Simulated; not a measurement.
Results of a calculation; reference values are marked as such.
Effect of the nuclear size on the californium ion Cf51+, [Kr] 4d10 4f1. Code: a radial shooting solver on a logarithmic mesh with Libxc functionals. Model: Dirac Kohn-Sham, exchange-only LDA, spin-unpolarised, spherical densities, finite nucleus; open shells fill j = l - 1/2 first; Fermi nuclear charge, rms radius 5.84 fm. The rms radius is varied about that value; shifts are against it.

| rms radius (fm) | total energy shift (eV) | density at nucleus (e/bohr^3) | 1s1/2 shift (meV) | 2s1/2 shift (meV) | 4s1/2 shift (meV) | 4p1/2 shift (meV) | 4f5/2 shift (meV) | 5s1/2 (empty) shift (meV) | 5p1/2 (empty) shift (meV) |
|---|---|---|---|---|---|---|---|---|---|
| 4.9903 | -178 | 1.133e+07 | -67500 | -12200 | -934 | -97.6 | 24.6 | -379 | -41.8 |
| 5.4052 | -92.5 | 1.075e+07 | -35200 | -6330 | -486 | -50.9 | 12.8 | -198 | -21.8 |
| 5.8435 | 0 | 1.022e+07 | 0.000 | 0.000 | 0.000 | 0.000 | 0.000 | 0.000 | 0.000 |
| 6.1415 | 64.3 | 9.886e+06 | 24400 | 4400 | 338 | 35.5 | -8.90 | 137 | 15.2 |
| 6.5915 | 163 | 9.435e+06 | 62100 | 11200 | 858 | 90.3 | -22.6 | 349 | 38.6 |

Slopes of the eigenvalues against <r^2> in GHz/fm^2, as finite differences over the two radii next to the reference (eigenvalue slopes, not the field-shift constants of lines): 1s1/2 1700000, 2s1/2 305000, 4s1/2 23400, 4p1/2 2460, 4f5/2 -618, 5s1/2 (empty) 9520, 5p1/2 (empty) 1050.

Run times: 5 timed runs behind this took 0.1 s of wall time each, on one thread (processor not recorded).
